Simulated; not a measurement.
Start from `[CH3][GaH][B]1CC1` and change one atom or group to get `BB1CC1`.

PBE0-D4/def2-TZVP geometries, multiplicity 1. Each molecule was computed in one conformer, which needn't be the lowest.

Scalar relativity is left out up to krypton.

| property | `[CH3][GaH][B]1CC1` |
| --- | --- |
| LUMO energy (ωB97M-V/def2-TZVPP) / eV | 0.50 |
| LUMO energy (PBE0/def2-TZVPP) / eV | -1.46 |
| HOMO energy (PBE0/def2-TZVPP) / eV | -7.11 |
| HOMO–LUMO gap (PBE0/def2-TZVPP) / eV | 5.65 |
| HOMO energy (B3LYP/def2-TZVPP) / eV | -6.90 |
| size of the dipole moment (B3LYP/def2-TZVPP) / D | 0.77 |

Task: What does the change do to each property? (Best estimate.)

Result: Computed: 
```json
{"property": "LUMO energy (ωB97M-V/def2-TZVPP) / eV", "`BB1CC1`": "0.36", "shift": "-0.14"}
{"property": "LUMO energy (PBE0/def2-TZVPP) / eV", "`BB1CC1`": "-1.50", "shift": "-0.04"}
{"property": "HOMO energy (PBE0/def2-TZVPP) / eV", "`BB1CC1`": "-7.36", "shift": "-0.25"}
{"property": "HOMO–LUMO gap (PBE0/def2-TZVPP) / eV", "`BB1CC1`": "5.86", "shift": "0.21"}
{"property": "HOMO energy (B3LYP/def2-TZVPP) / eV", "`BB1CC1`": "-7.16", "shift": "-0.26"}
{"property": "size of the dipole moment (B3LYP/def2-TZVPP) / D", "`BB1CC1`": "1.07", "shift": "0.30"}
```

The zero-point energy changes by -58.4 kJ/mol with -9 modes. Dipoles are sizes alone; their direction can turn.

B3LYP here is the variant with VWN-RPA as its local correlation; programs differ in this.

Positive LUMOs are unbound, so they and the gaps depend on the basis.

Wall times of runs on species here (10 to 13 atoms): PBE0-D4/def2-TZVPP single point (2 runs), 2.3 to 5.5 s each; B97M-V/def2-TZVPP single point (2 runs), 6 to 14 s each; wB97M-V/def2-TZVPP single point (2 runs), 8 to 20 s each; PBE0-D4/def2-TZVP relaxation (2 runs), 15 to 42 s each; PBE0-D4/def2-TZVP vibrational analysis (2 runs), 1.7 to 4 min each. They ran on 2 to 4 threads of AMD EPYC 7B13 or Arm Neoverse V1. The hosts were shared, and the program was a development build.
